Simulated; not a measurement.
Results of a calculation; reference values are marked as such.
Be IV, configuration 1s1 (the NIST ground configuration).

Code: a radial shooting solver on a logarithmic mesh with Libxc functionals. Model: non-relativistic Kohn-Sham, PBE, spin-polarised, spherical densities, point nucleus; open shells are filled with parallel spins first.

Energy parts (eV):
| part | energy |
|---|---|
| total | -217.167 |
| kinetic | 216.998 |
| electron-nucleus | -434.669 |
| Hartree | 33.846 |
| exchange-correlation | -33.342 |

Orbitals (lengths in bohr, moments of r in powers of bohr; r(90%) holds 90 % of the orbital's charge):
| orbital | occ. | eigenvalue (eV) | <r> | r(90%) | <r^4> | <r^2> |
|---|---|---|---|---|---|---|
| 1s up | 1 | -192.5225 | 0.3777 | 0.673 | 0.09302 | 0.1912 |

The highest occupied level is 1s up at -192.52 eV. The electron density at the nucleus is 20.57 e/bohr^3. The density falls to 0.001 e/bohr^3 at r = 1.26 bohr. Virial ratio -V/T = 2.00078. For comparison, the ionisation energy in NIST's Atomic Spectra Database is 217.72 eV (theoretical). In exact Kohn-Sham theory the highest level is minus the ionisation energy, but local and semilocal functionals leave it too shallow, through self-interaction and a potential that decays too fast; potentials with the right tail come closer.

Run time: the calculation behind this took 0.03 s (wall time) on one thread (processor not recorded).
